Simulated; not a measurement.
Reactions of CH6AlClSi, SMILES `[CH3][AlH][SiH2]Cl`.

Program: an electronic-structure code. Geometries: PBE0-D4/def2-TZVP. ΔE: electronic, gas phase. CCSD(T)/CBS adds triple-zeta CCSD(T) − MP2 to the extrapolated MP2 energy (def2 sets, frozen cores). This one scheme is used for every species. Functionals use def2-TZVPP. For Br, Ge, Se outer-core shells are correlated without core-valence functions, which leaves a few kJ/mol of doubt a bond. Scalar relativity is left out up to krypton. One conformer a species, not always the lowest. Close contacts that the SMILES don't draw, and that count in the energies: Cl···Al 2.50 Å in `[SiH3][CH2][AlH][SiH2]Cl`.

```csv
reaction,ωB97M-V (eV),B2PLYP (eV),PBE-D4 (eV)
`[CH3][AlH][SiH2]Cl` + `C[O][GeH2][SeH]` → `[CH3][AlH][SiH2][SeH]` + `C[O][GeH2][Cl]`,0.24,0.23,0.24
`[CH3][AlH][SiH2]Cl` + `CBr` → `[CH3][AlH][CH2]Br` + `[SiH3]Cl`,-0.02,0.03,0.17
`[CH3][AlH][SiH2]Cl` + `C[NH][GeH2][CH3]` → `[CH3][AlH][GeH2][CH3]` + `CN[SiH2]Cl`,-0.94,-0.92,-0.86
`[CH3][AlH][SiH2]Cl` + `C=C(C)[SiH3]` → `C=[C](C)[AlH][CH3]` + `[SiH3][SiH2]Cl`,-0.05,-0.04,-0.03
`[CH3][AlH][SiH2]Cl` + `N[SiH2][NH][AlH][F]` → `N[SiH2]N[SiH2]Cl` + `[CH3][AlH][AlH][F]`,0.38,0.37,0.35
`[CH3][AlH][SiH2]Cl` + `N[SiH](F)P` → `[AlH2][SiH2]Cl` + `C[Si](N)(F)P`,-0.05,-0.01,-0.02
`[CH3][AlH][SiH2]Cl` + `O[SiH2]F` → `F[SiH2]O[SiH2]Cl` + `[CH3][AlH2]`,-1.23,-1.22,-0.90
`[CH3][AlH][SiH2]Cl` + `BC([SiH3])S[SiH3]` → `BC([SiH3])[SiH2]Cl` + `[CH3][AlH][S][SiH3]`,-2.23,-2.16,-1.96
`[CH3][AlH][SiH2]Cl` + `F[SiH](Cl)C#[C][GeH3]` → `F[SiH](Cl)C#C[SiH2]Cl` + `[CH3][AlH][GeH3]`,-0.47,-0.46,-0.42
`[CH3][AlH][SiH2]Cl` + `[SiH3]C[SiH]1CO1` → `[SiH3][CH2][AlH][SiH2]Cl` + `C[SiH]1CO1`,-0.12,0.00,-0.12
```

Question: Give the CCSD(T)/CBS values in the same order. (Best estimate.)

Answer: The calculation gave: 0.23, 0.02, -0.90, -0.03, 0.35, -0.04, -1.18, -2.19, -0.44, -0.05 eV.

Largest T1 diagnostic: 0.013, for `[SiH3]C[SiH]1CO1`.

Wall-clock times of runs on species here (5 to 14 atoms): PBE-D4/def2-TZVPP single point (31 runs), 1.1 to 7 s each on 2 to 4 threads, plus one NVIDIA H100 GPU for one of the runs; PBE0-D4/def2-TZVP vibrational analysis (19 runs), 13 s to 5.8 min each on 2 to 4 threads, plus one NVIDIA H100 GPU for 2 of the runs. They ran on various AMD EPYC, Arm Neoverse and Intel Xeon processors (where recorded). Some hosts and some GPUs were shared, and the program was a development build.
